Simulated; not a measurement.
Input (B3LYP-D3(BJ)/def2-TZVP):

Input:
```yaml
crystal:
  periodic: [false, false, false]
  atoms:
    - {symbol: Ti, position_ang: [-0.18675167, -0.62971605, -0.35704935]}
    - {symbol: O, position_ang: [1.02964380, 0.48160680, -0.58339994]}
    - {symbol: O, position_ang: [-0.82273698, 0.12937425, 0.97905367]}
basis:
  gaussian:
    orbitals: def2-TZVP
hamiltonian:
  xc: b3lyp
  dispersion: d3bj
total_charge: 1
magnetization: {spin_polarized: true, initial_magnetization: 1}
relax: {f_tol: 0.002, max_steps: 150}
```

End of the output:

```
these checks for a lower state are left out or cut short: starts, cluster_reference, orbital_swaps, neighbouring_geometries, increment
integrals: 0.03 GiB planned
765 factors; their error is unknown
mean field: 0.42 GiB planned
mean field -27202.69555642 eV, -999.6806230493 hartree, gradient 1.4e-5 eV, S^2 0.813551; 0 other end points of the search recorded, 0 dependent functions left out
the calculation of the forces begins
reference -27202.69574776 eV, -999.6806300808 hartree; 19, 18 occupied and 88, 89 virtual orbitals, 765 factors
relax step   2: F+E_penalty+E_count = -27202.76836987 eV  Δ(F+E_penalty+E_count) = -6.852e-3 eV  max|allowed force component| = 2.700e-1 eV/Å  Δτ_max = 0.0052 Å  (47 SCF iters, accepted)
these checks for a lower state are left out or cut short: starts, cluster_reference, orbital_swaps, neighbouring_geometries, increment
integrals: 0.03 GiB planned
765 factors; their error is unknown
mean field: 0.42 GiB planned
mean field evaluation 32: about -27202.5887 eV, gradient 1.2e-3 eV
mean field -27202.69680528 eV, -999.6806689438 hartree, gradient 1.0e-5 eV, S^2 0.811377; 0 other end points of the search recorded, 0 dependent functions left out
the calculation of the forces begins
reference -27202.69699590 eV, -999.6806759490 hartree; 19, 18 occupied and 88, 89 virtual orbitals, 765 factors
relax step   3: F+E_penalty+E_count = -27202.76964302 eV  Δ(F+E_penalty+E_count) = -1.273e-3 eV  max|allowed force component| = 4.920e-3 eV/Å  Δτ_max = 0.0034 Å  (47 SCF iters, accepted)
these checks for a lower state are left out or cut short: starts, cluster_reference, orbital_swaps, neighbouring_geometries, increment
integrals: 0.03 GiB planned
765 factors; their error is unknown
mean field: 0.42 GiB planned
mean field -27202.69680726 eV, -999.6806690165 hartree, gradient 3.0e-5 eV, S^2 0.811445; 0 other end points of the search recorded, 0 dependent functions left out
the calculation of the forces begins
reference -27202.69699790 eV, -999.6806760225 hartree; 19, 18 occupied and 88, 89 virtual orbitals, 765 factors
relax step   4: F+E_penalty+E_count = -27202.76964366 eV  Δ(F+E_penalty+E_count) = -6.391e-7 eV  max|allowed force component| = 3.179e-3 eV/Å  Δτ_max = 0.0002 Å  (34 SCF iters, accepted)
these checks for a lower state are left out or cut short: starts, cluster_reference, orbital_swaps, neighbouring_geometries, increment
integrals: 0.03 GiB planned
765 factors; their error is unknown
mean field: 0.42 GiB planned
mean field -27202.69680798 eV, -999.6806690430 hartree, gradient 3.2e-5 eV, S^2 0.811428; 0 other end points of the search recorded, 0 dependent functions left out
the calculation of the forces begins
reference -27202.69699861 eV, -999.6806760488 hartree; 19, 18 occupied and 88, 89 virtual orbitals, 765 factors
relax step   5: F+E_penalty+E_count = -27202.76964388 eV  Δ(F+E_penalty+E_count) = -2.133e-7 eV  max|allowed force component| = 1.537e-5 eV/Å  Δτ_max = 0.0001 Å  (34 SCF iters, accepted)
integrals: 0.03 GiB planned
765 factors; their error is unknown
mean field: 0.42 GiB planned
mean field evaluation 64: about -27202.6968 eV, gradient 4.7e-3 eV
mean field -27202.69680798 eV, -999.6806690430 hartree, gradient 3.2e-5 eV, S^2 0.811428; 2 other end points of the search recorded, 0 dependent functions left out
the calculation of the forces begins
reference -27202.69699861 eV, -999.6806760488 hartree; 19, 18 occupied and 88, 89 virtual orbitals, 765 factors
Total energy: -27202.76983451 eV, -999.6833527186 hartree
Atom 0 at    -0.184672    -0.623013    -0.353072 Å, force    -0.000000    -0.000000    -0.000000 eV/Å
Atom 1 at     1.023024     0.477194    -0.580682 Å, force     0.000015     0.000003    -0.000013 eV/Å
Atom 2 at    -0.818197     0.127084     0.972358 Å, force    -0.000015    -0.000003     0.000013 eV/Å
Dipole moment:    -0.333577    -1.074987    -0.637814 e Å
```

The spin state was set by rule; other spins were not relaxed.
